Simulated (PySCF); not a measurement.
HO4Re, charge -1, doublet, at a GFN2-xTB geometry (such geometries of metal compounds can be far from the true shape) (the multiplicity is a formal guess) (core potentials on Re). Base run: DF-CAMB3LYP/def2-SVP (PySCF).

Input for PySCF:
```python
from pyscf import gto, scf, dft

mol = gto.Mole()
mol.atom = '''
    Re    0.03578640   -0.02883254   -0.10313258
    O     1.12264555    0.96699777   -0.91313413
    O     0.63725458   -0.43904940    1.52962609
    O    -0.61885758   -1.38001878   -0.86127528
    O    -1.33372315    1.01112209    0.97258712
    H    -1.14253492    0.89002731    1.91251316
'''
mol.basis = 'def2-svp'
mol.ecp = {'Re': 'def2-svp'}
mol.charge = -1
mol.spin = 1
mol.verbose = 5
mol.build()

mf = dft.UKS(mol)
mf.xc = 'camb3lyp'
mf = mf.density_fit(auxbasis='def2-universal-jkfit')
mf.kernel()
```

Each row names what was changed in the base input (with any setting that the change needs).

| change | ΔE vs base (eV) | <S^2> | SCF cycles |
|---|---|---|---|
| base | 0.00 | 0.756 | 16 |
| charge = -1; multiplicity = 4 | 4.29 | 3.762 | 22 |
| charge = 0; multiplicity = 3; reference = restricted open-shell | 5.00 | 2.000 | 16 |
| reference = restricted open-shell | 0.04 | 0.750 | 14 |
| charge = 1; multiplicity = 2 | ___ | ___ | 25 |
| charge = 0; multiplicity = 3 | 4.93 | 2.007 | 22 |
| charge = -1; multiplicity = 6 | 9.94 | 8.773 | 31 |
| charge = 0; multiplicity = 1 | 2.78 | 0.000 | 14 |
| charge = -2; multiplicity = 1 | 4.97 | 0.000 | 15 |
| charge = 1; multiplicity = 2; reference = restricted open-shell | ___ | 0.750 | 28 |

**Question.** Fill in the missing entries.

**Answer.** 
- charge = 1; multiplicity = 2, ΔE vs base (eV): 14.99
- charge = 1; multiplicity = 2, <S^2>: 0.838
- charge = 1; multiplicity = 2; reference = restricted open-shell, ΔE vs base (eV): 15.17

Open shells are given as the SCF converged; they aren't shown to be the lowest states, and a large step between rows can be another state.

All states are at the same geometry, so the differences are vertical. Another spin state of an ion may lie lower. Anions depend strongly on diffuse functions, and one that lies above the neutral species isn't bound at this level. A row whose <S^2> is well above S(S+1) is a mixture of spin states.
